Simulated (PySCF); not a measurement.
A PySCF script (with the pyscf-properties extension) for the NMR shieldings of SMILES CC#[N]->[Ga]([CH3])([CH3])[CH3], C$_{5}$H$_{12}$GaN, on a PBE0-D3(BJ)/def2-SVP geometry:

```python
import basis_set_exchange as bse
import numpy as np
from pyscf import gto, dft
from pyscf.prop import nmr

atoms = """
Ga    0.005584    0.006781   -1.163800
N     0.027809   -0.012261    1.042393
C     0.012868   -0.020351    2.194644
C    -0.008140   -0.030712    3.642573
H     0.472204    0.878439    4.030468
H     0.531568   -0.911165    4.018685
H    -1.047183   -0.067406    3.999745
C     1.974916    0.017262   -1.446934
H     2.201595   -0.025919   -2.525232
H     2.464648   -0.851062   -0.977607
H     2.444589    0.932445   -1.052386
C    -0.992354    1.712242   -1.398224
H    -1.084019    1.952692   -2.470770
H    -0.478291    2.560575   -0.918492
H    -2.014001    1.653185   -0.989737
C    -0.990763   -1.695458   -1.424869
H    -1.983070   -1.663873   -0.946709
H    -0.445141   -2.566637   -1.028593
H    -1.155570   -1.875317   -2.500555
"""
names = {"Ga": "pcSseg-2", "N": "pcSseg-1", "C": "pcSseg-1", "H": "pcSseg-1"}
basis = {el: gto.basis.parse(bse.get_basis(n, elements=[el], fmt="nwchem")) for el, n in names.items()}
mol = gto.M(atom=atoms, basis=basis, charge=0, verbose=0)
mf = dft.RKS(mol, xc="PBE")
mf.grids.level = 2
mf.grids.alignment = dft.numint.BLKSIZE   # the property module wants whole blocks of grid points
mf.conv_tol = 1e-9
mf.kernel()

calc = nmr.RKS(mf)   # GIAO
sigma = calc.kernel()   # uncoupled for a functional without exact exchange
for i, s in enumerate(sigma):   # ppm
    w = np.linalg.eigvalsh((s + s.T) / 2)
    print("%2d %-2s iso %8.1f  s11 %8.1f  s22 %8.1f  s33 %8.1f" % (i, mol.atom_pure_symbol(i), w.mean(), *w))
```

Question: What does it print?

Answer: 
```
 0 Ga iso   1237.1  s11   1197.0  s22   1255.7  s33   1258.5
 1 N  iso     -1.7  s11   -163.1  s22   -162.9  s33    320.8
 2 C  iso     61.3  s11    -43.9  s22    -43.9  s33    271.8
 3 C  iso    179.3  s11    170.3  s22    170.3  s33    197.2
 4 H  iso     29.2  s11     24.3  s22     27.4  s33     35.9
 5 H  iso     29.2  s11     24.3  s22     27.4  s33     35.9
 6 H  iso     29.2  s11     24.3  s22     27.4  s33     35.8
 7 C  iso    186.5  s11    182.2  s22    185.9  s33    191.4
 8 H  iso     31.7  s11     27.3  s22     28.5  s33     39.2
 9 H  iso     31.5  s11     27.1  s22     29.2  s33     38.3
10 H  iso     31.5  s11     27.1  s22     29.1  s33     38.3
11 C  iso    186.1  s11    181.7  s22    185.4  s33    191.2
12 H  iso     31.7  s11     27.3  s22     28.5  s33     39.2
13 H  iso     31.5  s11     27.2  s22     29.1  s33     38.3
14 H  iso     31.5  s11     27.1  s22     29.2  s33     38.3
15 C  iso    186.2  s11    181.6  s22    185.7  s33    191.2
16 H  iso     31.5  s11     27.2  s22     29.2  s33     38.2
17 H  iso     31.5  s11     27.1  s22     29.1  s33     38.3
18 H  iso     31.7  s11     27.3  s22     28.5  s33     39.2
```

These numbers come from an equivalent density-fitted implementation of the same equations, which agrees with the script to about 0.01 ppm for H and up to a few tenths of a ppm for heavy atoms, so last digits may differ.

Question: Turn these shieldings into chemical shifts. References, each an isolated molecule treated in the same way: ⁷¹Ga (σ = 1747.17 ppm) against [Ga(H2O)6]3+; ¹⁵N (σ = 265.06 ppm) vs NH3; TMS for ¹³C (σ = 180.03 ppm), ¹H (σ = 31.20 ppm).

Answer: Averaging equivalent atoms: Ga 0: 510; N 1: 266.8; C 2: 118.7; C 3: 0.8; C 7/11/15: -6.2; H 4/5/6: 1.99; H 8/9/10/12/13/14/16/17/18: -0.37 ppm. Experimental scales use liquid or dissolved standards, which lie at an offset from isolated NH3 (liquid NH3: subtract about 20 ppm). Unscaled 15N shifts of sp2 nitrogen come out 20 to 40 ppm too high even then.

Relativistic effects, spin–orbit coupling among them, are left out; they matter for Ga and for the light atoms bonded to it.

Size and cost of the density-fitted run: 225 basis functions, 48 s wall time on 1 thread of an Arm Neoverse V2, shared host; peak memory 1.3 GiB.
